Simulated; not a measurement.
Al4+, configuration 1s1.75 2s2 2p5 3d0.25 (fractional occupations, a model configuration).

All-electron calculation, scalar-relativistic Kohn-Sham, PBE, spin-unpolarised, spherical densities, finite nucleus; Fermi nuclear charge, rms radius 3.061 fm. Program: a radial shooting solver on a logarithmic mesh with Libxc functionals.

Energy parts (eV):
part                      energy
total                  -6034.821
kinetic                 6047.519
electron-nucleus      -13861.367
Hartree                 2203.906
exchange-correlation    -424.879

Orbitals (lengths in bohr, moments of r in powers of bohr):
orbital  occ.  eigenvalue (eV)     <r>    <r^2>
1s       1.75        -1625.511  0.1194  0.01918
2s          2        -183.6960  0.5937   0.4192
2p          5        -146.7426  0.5509   0.3791
3d       0.25         -31.1423   2.075    5.013

The highest occupied level is 3d at -31.142 eV. Summed over all electrons, <r^2> = 4.021 bohr^2, which gives a Langevin (diamagnetic) susceptibility term of -3.18 x 10^-6 cm^3/mol. The density falls to 0.001 e/bohr^3 at r = 2.57 bohr.

Time and hardware: the run behind this took 0.04 s on one thread (processor not recorded).
